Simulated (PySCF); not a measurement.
C₂H₃O, charge +1, singlet, geometry from GFN2-xTB.

Here is a job for PySCF.
```python
from pyscf import gto, scf, cc

mol = gto.Mole()
mol.atom = '''
    C    -0.01166182   -0.08945283   -1.26513497
    C    -0.00757544   -0.00008331   -0.00740794
    H     0.04865840    0.76815996   -1.92812251
    H    -0.05703832   -1.03326988   -1.79977604
    O     0.10024135    0.07934483    1.19620992
    H    -0.67812734    0.16756814    1.79347667
'''
mol.basis = 'def2-sv(p)'
mol.charge = 1
mol.verbose = 4
mol.build()

mf = scf.RHF(mol)
mf = mf.density_fit(auxbasis='def2-universal-jkfit')
mf.kernel()

mycc = cc.CCSD(mf)
mycc.kernel()
et = mycc.ccsd_t()
print('E(CCSD(T)) = %.10f' % (mycc.e_tot + et))
```

Problem. What is the computed SCF-reference HOMO energy (DF-CCSD(T)/def2-SV(P) run with PySCF)?

Solution. -18.44 eV

Problem. Estimate the MP2 correlation energy that DF-CCSD(T)/def2-SV(P) returns for this input.

Solution. -0.4158 Eh

Problem. Predict the coupled-cluster correlation energy (without the perturbative part) from DF-CCSD(T)/def2-SV(P).

Solution. -0.4400 Eh
